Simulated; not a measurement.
Task: Valence configurations of U+ (all share [Rn]). Calculated with a radial shooting solver on a logarithmic mesh with Libxc functionals: scalar-relativistic Kohn-Sham, LDA (Slater exchange, Perdew-Wang correlation), spin-unpolarised, spherical densities, point nucleus. Order these by energy: 5f5; 5f3 6d0.5 7s1.5; 5f2 7s2 7p1; 5f2.5 6d2 7s0.5; 5f3 6d1 7p1; 5f3 6d1 7s1; 5f1 6d2 7s2; 5f2 6d1 7s2; 5f2 6d2 7s1; 5f3 7s2.

Result: From the lowest, in eV above it: 5f3 7s2 0.000; 5f3 6d0.5 7s1.5 0.645; 5f3 6d1 7s1 1.351; 5f2.5 6d2 7s0.5 3.042; 5f2 6d1 7s2 3.097; 5f5 3.911; 5f2 6d2 7s1 3.972; 5f3 6d1 7p1 5.468; 5f2 7s2 7p1 7.405; 5f1 6d2 7s2 8.589. NIST lists [Rn] 5f3 7s2 as the ground configuration; this level of theory agrees among the configurations tried. The energies are those of spherical spin-averaged densities, not of single terms.

Timing: 10 timed runs behind this took 0.2 to 0.24 s of wall time each (median 0.22 s), on one thread (processor not recorded).
